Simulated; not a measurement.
Problem. Neutral nobelium, [Rn] 5f14 7s2. Method: non-relativistic Kohn-Sham, r2SCAN, spin-polarised, spherical densities, point nucleus; meta-GGA in the generalised Kohn-Sham scheme; computed with a radial shooting solver on a logarithmic mesh with Libxc functionals. Every spin shell is full or empty, so the densities are truly spherical. Functionals are evaluated on that one density, not self-consistently. Rank these exchange functionals by their error against the exact value of the orbitals, and give that value: LDA, B88, PBE, PW91, PW86, SOGGA, B86b, G96, TASK, MVS.

Solution. Exact: -511.803 hartree. From best to worst, with 100 (|E| - |E exact|)/|E exact| (equal figures are ties): B86b +0.01, MVS +0.06, PW91 +0.07, B88 +0.08, PBE -0.30, PW86 -0.43, G96 +0.51, SOGGA -1.60, TASK -1.64, LDA -3.37.

The run behind this needed 0.51 s on one thread (processor not recorded).
